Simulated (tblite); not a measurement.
Species: C6H12AsP.
Structure used (GFN2-xTB), in Å, numbered top down from 1:
```xyz
20
C6H12AsP angstrom
C      2.3256   -1.2190    0.4472
As     1.0784    0.2912    0.7313
C      2.0998    1.5892   -0.3593
P     -0.3407   -0.3133   -1.0098
C     -1.4007   -1.4979   -0.0185
C     -2.3252   -0.6451    0.7907
C     -2.4205    0.6239    0.4340
C     -1.5929    1.0523   -0.7357
H      1.9414   -2.1312    0.9023
H      3.2852   -0.9924    0.9115
H      2.4842   -1.3993   -0.6151
H      3.0601    1.7908    0.1146
H      2.2779    1.1999   -1.3606
H      1.5630    2.5335   -0.4427
H     -0.7813   -2.1516    0.6032
H     -1.9722   -2.1396   -0.6991
H     -2.8942   -1.0949    1.5903
H     -3.0761    1.3398    0.9066
H     -1.0955    2.0123   -0.5667
H     -2.2214    1.1622   -1.6272
```

Computed with GFN2-xTB (tblite): harmonic, unscaled wavenumbers at the GFN2-xTB geometry, gas phase. The method is semi-empirical: single wavenumbers can be off by several per cent or more. One conformer, not necessarily the lowest.

Harmonic wavenumbers (cm⁻¹): 32.7, 80.9, 104.9, 122.6, 139.9, 162.8, 196.8, 205.3, 222.4, 357.0, 362.8, 488.9, 566.1, 568.1, 635.8, 681.9, 720.3, 761.9, 775.6, 800.2, 813.7, 829.4, 853.6, 860.1, 874.2, 993.1, 1002.1, 1079.5, 1091.3, 1118.2, 1207.2, 1219.8, 1290.3, 1306.1, 1316.5, 1434.6, 1437.2, 1453.9, 1462.2, 1465.6, 1472.0, 1700.1, 2901.0, 2903.1, 2931.6, 2933.8, 2978.1, 2981.5, 2983.5, 2985.8, 2990.8, 2992.4, 3067.5, 3083.1.

A = 2177, B = 906.6, C = 826.9 MHz; mass 189.989 u (most abundant isotopes); point group Cs, symmetry number 1.

Question: Zero-point energy?

Answer: Half the sum of the wavenumbers: 35000 cm⁻¹ = 418.69 kJ/mol.

Question: What is S at 298.15 K and 1 bar for an ideal gas of classical rigid rotors and harmonic oscillators?

Answer: Translation 174.29, rotation 124.13, vibration 144.70: S = 443.1 J/(mol K).

Question: And Cp and H(298.15 K) − H(0)?

Answer: Cp = 176.62 J/(mol K), of which vibrations give 143.36 (their classical limit is 54 R = 449.0); H(298.15 K) − H(0) = 32.19 kJ/mol without the zero-point energy, 22.28 from vibrations.

Question: How do the functions run with temperature in this model?

Answer: 
| T (K) | S (J/(mol K)) | Cp (J/(mol K)) | H − H(0) (kJ/mol) | G − H(0) (kJ/mol) | ln q(vib) |
| --- | --- | --- | --- | --- | --- |
| 100 | 307.1 | 89.4 | 6.00 | -24.72 | 2.21 |
| 200 | 382.2 | 131.9 | 17.06 | -59.37 | 5.41 |
| 300 | 444.2 | 177.5 | 32.52 | -100.74 | 8.47 |
| 500 | 554.3 | 255.6 | 76.28 | -200.86 | 14.36 |
| 800 | 692.0 | 329.6 | 165.04 | -388.54 | 22.57 |
| 1000 | 769.2 | 362.4 | 234.40 | -534.83 | 27.59 |

q(vib) and H(0) count from the zero-point level.

Question: Blend soft modes into free rotors: weight 1/[1 + (100 cm⁻¹/ν̃)⁴] for the oscillator and the rest for a rotor with moment μB/(μ + B), μ = h/(8π²ν), B = 10⁻⁴⁴ kg m². What vibrational entropy results?

Answer: 133.52 J/(mol K) in place of 144.70, which changes −T·S at 298.15 K by +3.33 kJ/mol.

Hindered rotation and anharmonicity are outside this model. Other conformers, if any are populated, would add a mixing term that is left out.

The GFN2-xTB harmonic vibrations run behind this (20 atoms in its input) took 0.95 s (wall time) on one thread of Intel Xeon Platinum 8488C, with a peak memory of 0.18 GiB. The host was shared with other jobs.
